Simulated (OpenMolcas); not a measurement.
Cm V: effect of the active space

* Program: OpenMolcas
* Method: SS-CASPT2 or its RAS form, IPEA 0.25 Eh, imaginary shift 0.1 Eh
* Basis: ANO-RCC-VDZP
* Scalar Hamiltonian: DKH2, point nucleus
* Spin-orbit coupling: state interaction with AMFI integrals over the reference wave functions, term energies averaged over their components

A. 6 electrons in 7 orbitals (5f); 2S+1 = 7 even, 7 roots; 2S+1 = 5 even, 140 roots (126 in the spin-orbit step); 2S+1 = 3 even, 588 roots (308 in the spin-orbit step); 2S+1 = 1 even, 490 roots (173 in the spin-orbit step); closed shells correlated: 6s 6p; CASPT2 step of the order of 6 core-minutes
B. 6 electrons in 12 orbitals (RAS2 5f; RAS3 6d, at most 1 electron); 2S+1 = 7 even, 7 roots; 2S+1 = 5 even, 140 roots (105 in the spin-orbit step); 2S+1 = 3 even, 127 roots kept (CI in the orbitals of an earlier block); 2S+1 = 1 even, 121 roots kept (CI in the orbitals of an earlier block, 60 in the spin-orbit step); 2S+1 = 7 odd, 105 roots (0 in the spin-orbit step); 2S+1 = 5 odd, 127 roots kept (CI in the orbitals of an earlier block, 0 in the spin-orbit step); 2S+1 = 3 odd, 127 roots kept (CI in the orbitals of an earlier block, 0 in the spin-orbit step); 2S+1 = 1 odd, 111 roots kept (CI in the orbitals of an earlier block, 0 in the spin-orbit step); closed shells correlated: 6s 6p; CASPT2 step of the order of 3 core-minutes

Energies in cm⁻¹ above 5f⁶ ⁷F₁.

```json
{"Level": "5f⁶ ⁷F₁ [62 %]", "A": "0.0", "B": "0.0"}
{"Level": "5f⁶ ⁷F₂", "A": "3740", "B": "3890"}
{"Level": "5f⁶ ⁷F₃", "A": "6840", "B": "7050"}
{"Level": "5f⁶ ⁷F₄", "A": "9500", "B": "9620"}
{"Level": "5f⁶ ⁷F₅", "A": "11600", "B": "11850"}
{"Level": "5f⁶ ⁷F₆ [65 %]", "A": "12830", "B": "12960"}
{"Level": "5f⁶ ⁵D₂(1) [65 %]", "A": "23990", "B": "24530"}
{"Level": "5f⁶ ⁵L₇ [56 %]", "A": "28830", "B": "29090"}
{"Level": "5f⁶ ⁵D₃(1) [53 %]", "A": "29030", "B": "30220"}
```

A puts 5f⁶ ⁷F₀ [41 %] lowest. B puts 5f⁶ ⁷F₀ [43 %] lowest.

The spin-orbit steps hold different terms of 5f⁶ (B lacks among others ¹D, ¹F, ¹G, ¹H, a ¹I), which shifts levels as well.

Between A and B the level of the table that moves most is 5f⁶ ⁵D₃(1) [53 %], by 1200 cm-1 (lowest in A, highest in B). Moves below CASPT2's spread within the term are not significant.

CASPT2 does not keep the components of a term degenerate, so their means are used; among the terms shown or strongly mixed into the levels shown the widest spread is 160 cm-1 (5f⁶ ³K(1), A). High states are left out of the spin-orbit mixing, so the order of close 5f levels may be wrong. The basis is small and was not contracted for so high a charge. Each CASPT2 term energy is a mean over a sample of three components (holds for B). Only configurations of the active space appear. The table leaves out levels that lie high or whose names do not pair safely across all columns.

A share in square brackets marks a mixed level and gives the weight of the term that names it, the lowest over the columns. A number in round brackets counts repeated terms of one configuration in the order of the reference energies.
